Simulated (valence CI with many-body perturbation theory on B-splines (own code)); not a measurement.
## E1 line list for At⁸⁰⁺

Method: relativistic CI+MBPT: three valence electrons over a frozen Dirac-Fock core [He], radial functions for each j: 11 s, 11 p, 9 d, 7 f, 5 g, 2 h, 1 i, with the one-electron correlation potential Σ1 (screened to all orders), the two-electron term Σ2, the three-electron term Σ3, Breit, model QED; selected single and double excitations, second order for the rest (own B-spline code, finite nucleus).

No measured spectrum was set against this ion. As an estimate, large intervals hold to a few tenths of a per cent, small ones and those within an open d or f shell to about a per cent.

Lines 1 to 50 of 295 in falling wavelength, among levels below 19528 eV, chosen from the strongest by gf and those to the six lowest levels. Wavelengths and rates use the calculated energies. Electric multipoles are in the length gauge, E1 and E2 with the static RPA response of the core. Weak lines are less certain than strong ones. Lines between different terms over intervals too small for the method are left out, as are lines whose strength nearly cancels. The highest levels of a list are the least certain.

Levels are named by their leading jj configuration (3d3/2^4 stands for four electrons in 3d with j = 3/2), which in mixed levels can hold well under half, so a name can repeat and another be missing. Letters in brackets count levels of one name in rising energy.

```tsv
λ vac (nm)	Upper	Lower	A (s⁻¹)	S (a.u.) with core polarisation	S without
4.998	(2s 2p1/2 2p3/2) J=3/2 [a]	(2s^2 2p3/2) J=3/2	1.85e+09	4.57e-04	4.57e-04
4.852	(2s 2p1/2 3d5/2) J=7/2	(2s^2 3d5/2) J=5/2	5.83e+10	2.63e-02	2.63e-02
4.573	(2p1/2^2 3d5/2) J=5/2	(2p1/2^2 3p3/2) J=3/2	1.37e+11	3.89e-02	3.89e-02
4.567	(2s 2p3/2 3d5/2) J=7/2 [a]	(2s 2p3/2 3p3/2) J=5/2 [a]	9.15e+10	3.44e-02	3.44e-02
4.546	(2s 2p3/2 3d5/2) J=9/2	(2s 2p3/2 3p3/2) J=7/2	1.25e+11	5.78e-02	5.78e-02
4.529	(2p1/2 2p3/2 3d5/2) J=7/2 [a]	(2p1/2 2p3/2 3p3/2) J=5/2 [a]	1.27e+11	4.64e-02	4.64e-02
4.500	(2s 2p1/2 3d5/2) J=5/2 [a]	(2s 2p1/2 3p3/2) J=3/2 [a]	1.27e+11	3.42e-02	3.42e-02
4.446	(2p1/2 2p3/2 3d5/2) J=9/2	(2p1/2 2p3/2 3p3/2) J=7/2	9.49e+10	4.12e-02	4.12e-02
4.413	(2s 2p1/2 3d5/2) J=5/2 [b]	(2s 2p1/2 3p3/2) J=3/2 [b]	1.16e+11	2.96e-02	2.96e-02
4.408	(2s 2p3/2 3d5/2) J=5/2 [b]	(2s 2p3/2 3p3/2) J=3/2 [b]	1.18e+11	3.00e-02	3.00e-02
4.386	(2p1/2 2p3/2 3d5/2) J=5/2 [a]	(2p1/2 2p3/2 3p3/2) J=3/2 [a]	9.48e+10	2.37e-02	2.37e-02
4.378	(2s 2p3/2 3d5/2) J=7/2 [b]	(2s 2p3/2 3p3/2) J=5/2 [b]	1.51e+11	4.99e-02	4.99e-02
4.329	(2s^2 3d5/2) J=5/2	(2s^2 3p3/2) J=3/2	1.46e+11	3.51e-02	3.51e-02
4.261	(2s 2p1/2 2p3/2) J=5/2	(2s^2 2p3/2) J=3/2	1.21e+10	2.78e-03	2.78e-03
3.552	(2s 2p1/2^2) J=1/2	(2s^2 2p1/2) J=1/2	3.81e+10	1.68e-03	1.69e-03
3.449	(2p1/2^2 2p3/2) J=3/2	(2s 2p1/2 2p3/2) J=1/2	1.91e+10	1.54e-03	1.55e-03
3.245	(2s 2p1/2 2p3/2) J=1/2	(2s^2 2p3/2) J=3/2	2.66e+10	8.97e-04	8.99e-04
3.236	(2s 2p1/2 2p3/2) J=3/2 [b]	(2s^2 2p3/2) J=3/2	1.92e+10	1.29e-03	1.29e-03
2.751	(2p1/2^2 2p3/2) J=3/2	(2s 2p1/2 2p3/2) J=5/2	1.07e+11	4.38e-03	4.39e-03
2.512	(2p1/2^2 2p3/2) J=3/2	(2s 2p1/2 2p3/2) J=3/2 [a]	2.67e+10	8.35e-04	8.36e-04
1.453	(2p1/2 2p3/2 3d3/2) J=5/2 [b]	(2p1/2 2p3/2 3p1/2) J=3/2 [b]	1.91e+12	1.74e-02	1.74e-02
1.446	(2s 2p1/2 3d3/2) J=3/2 [b]	(2s 2p1/2 3p1/2) J=1/2 [b]	1.83e+12	1.09e-02	1.09e-02
1.442	(2p1/2 2p3/2 3d3/2) J=3/2 [b]	(2p1/2 2p3/2 3p1/2) J=3/2 [b]	2.06e+12	1.22e-02	1.22e-02
1.439	(2s 2p1/2 3d3/2) J=1/2	(2s 2p1/2 3p1/2) J=1/2 [b]	2.66e+12	7.84e-03	7.84e-03
1.406	(2s 2p3/2 3d3/2) J=5/2 [a]	(2s 2p3/2 3p1/2) J=5/2	1.84e+12	1.52e-02	1.52e-02
1.406	(2s 2p3/2 3d3/2) J=5/2 [a]	(2s 2p3/2 3p1/2) J=3/2 [a]	1.60e+12	1.32e-02	1.32e-02
1.403	(2s 2p3/2 3d3/2) J=3/2 [b]	(2s 2p3/2 3p1/2) J=3/2 [b]	1.43e+12	7.79e-03	7.79e-03
1.402	(2s 2p3/2 3d3/2) J=3/2 [b]	(2s 2p3/2 3p1/2) J=1/2	1.85e+12	1.00e-02	1.00e-02
1.396	(2s 2p3/2 3d3/2) J=5/2 [b]	(2s 2p3/2 3p1/2) J=3/2 [b]	3.53e+12	2.84e-02	2.84e-02
1.394	(2s 2p3/2 3d3/2) J=3/2 [a]	(2s 2p3/2 3p1/2) J=3/2 [a]	2.82e+12	1.51e-02	1.51e-02
1.391	(2s^2 3d3/2) J=3/2	(2s^2 3p1/2) J=1/2	3.43e+12	1.82e-02	1.82e-02
1.391	(2s 2p3/2 3d3/2) J=7/2	(2s 2p3/2 3p1/2) J=5/2	3.46e+12	3.68e-02	3.68e-02
1.390	(2p1/2^2 3d3/2) J=3/2	(2p1/2^2 3p1/2) J=1/2	3.52e+12	1.87e-02	1.87e-02
1.389	(2p1/2 2p3/2 3d3/2) J=5/2 [a]	(2p1/2 2p3/2 3p1/2) J=3/2 [a]	2.79e+12	2.22e-02	2.22e-02
1.386	(2s 2p1/2 3d3/2) J=3/2 [a]	(2s 2p1/2 3p1/2) J=1/2 [a]	3.38e+12	1.78e-02	1.78e-02
1.384	(2p1/2 2p3/2 3p3/2) J=3/2 [a]	(2p1/2 2p3/2 3s) J=3/2 [b]	2.42e+12	1.27e-02	1.27e-02
1.383	(2s 2p3/2 3d3/2) J=1/2 [a]	(2s 2p3/2 3p1/2) J=3/2 [a]	3.72e+12	9.71e-03	9.71e-03
1.382	(2p1/2 2p3/2 3d3/2) J=7/2	(2p1/2 2p3/2 3p1/2) J=5/2	3.57e+12	3.72e-02	3.72e-02
1.381	(2s 2p1/2 3d3/2) J=5/2	(2s 2p1/2 3p1/2) J=3/2	3.50e+12	2.73e-02	2.73e-02
1.380	(2p1/2 2p3/2 3d3/2) J=3/2 [a]	(2p1/2 2p3/2 3p1/2) J=1/2	1.99e+12	1.03e-02	1.03e-02
1.378	(2s 2p3/2 3p3/2) J=3/2 [a]	(2s 2p3/2 3s) J=3/2 [a]	4.22e+12	2.18e-02	2.18e-02
1.375	(2s 2p3/2 3d3/2) J=1/2 [b]	(2s 2p3/2 3p1/2) J=1/2	3.14e+12	8.06e-03	8.06e-03
1.372	(2s 2p1/2 3p3/2) J=3/2 [b]	(2s 2p1/2 3s) J=1/2 [b]	2.89e+12	1.47e-02	1.47e-02
1.371	(2p1/2 2p3/2 3p3/2) J=7/2	(2p1/2 2p3/2 3s) J=5/2	4.57e+12	4.65e-02	4.65e-02
1.366	(2p1/2 2p3/2 3d3/2) J=1/2 [a]	(2p1/2 2p3/2 3p1/2) J=1/2	3.27e+12	8.22e-03	8.22e-03
1.366	(2s 2p1/2 3p3/2) J=1/2	(2s 2p1/2 3s) J=1/2 [b]	4.54e+12	1.14e-02	1.14e-02
1.363	(2p1/2 2p3/2 3p3/2) J=5/2 [a]	(2p1/2 2p3/2 3s) J=3/2 [a]	5.34e+12	4.01e-02	4.01e-02
1.361	(2s 2p3/2 3p3/2) J=5/2 [b]	(2s 2p3/2 3s) J=3/2 [b]	5.20e+12	3.88e-02	3.88e-02
1.354	(2p1/2 2p3/2 3d3/2) J=5/2 [b]	(2p1/2 2p3/2 3p1/2) J=5/2	1.29e+12	9.51e-03	9.51e-03
1.351	(2s 2p1/2 3d3/2) J=3/2 [b]	(2s 2p1/2 3p1/2) J=3/2	1.63e+12	7.94e-03	7.94e-03
```

Time and hardware: the calculation behind this needed 84 s of wall time on one thread of AMD EPYC 9R45 (Zen 5). The host was shared with other jobs, which can slow a run.
